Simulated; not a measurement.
Results of a calculation; reference values are marked as such.
No I, configuration [Rn] 5f(5/2: 6, 7/2: 7) 7s2 7p(1/2: 1, 3/2: 0) (not the ground configuration). Code: a radial shooting solver on a logarithmic mesh with Libxc functionals. Model: Dirac Kohn-Sham, BLYP, spin-unpolarised, spherical densities, finite nucleus; Fermi nuclear charge, rms radius 5.9 fm (estimated from 0.836 A^(1/3) + 0.57 fm).

Radial electron density D(r) = 4 pi r^2 rho(r):

| r (bohr) | D(r) (e/bohr) |
|---|---|
| 0.001349 | 57.48 |
| 0.001888 | 81.02 |
| 0.002642 | 109.1 |
| 0.003697 | 138.1 |
| 0.005173 | 161.1 |
| 0.007239 | 169.5 |
| 0.01013 | 160.5 |
| 0.01418 | 146.8 |
| 0.01984 | 154.4 |
| 0.02776 | 187.6 |
| 0.03884 | 201.0 |
| 0.05436 | 172.3 |
| 0.07606 | 176.0 |
| 0.1073 | 200.3 |
| 0.1501 | 147.2 |
| 0.2101 | 142.5 |
| 0.294 | 134.7 |
| 0.4114 | 65.76 |
| 0.5757 | 55.03 |
| 0.8056 | 39.85 |
| 1.127 | 21.31 |
| 1.577 | 9.361 |
| 2.207 | 2.976 |
| 3.089 | 1.281 |
| 4.322 | 0.6376 |
| 6.048 | 0.1889 |
| 8.464 | 0.02933 |
| 11.84 | 0.002135 |

D(r) has 5 maxima, at r = 0.00712, 0.0359, 0.102, 0.247, 0.540 bohr, and minima at 0.0155, 0.0633, 0.178, 0.523 bohr, inside which lie 2.13, 10.74, 30.25, 64.73 electrons.

Time and hardware: the run behind this took 0.24 s of wall time on one thread (processor not recorded).
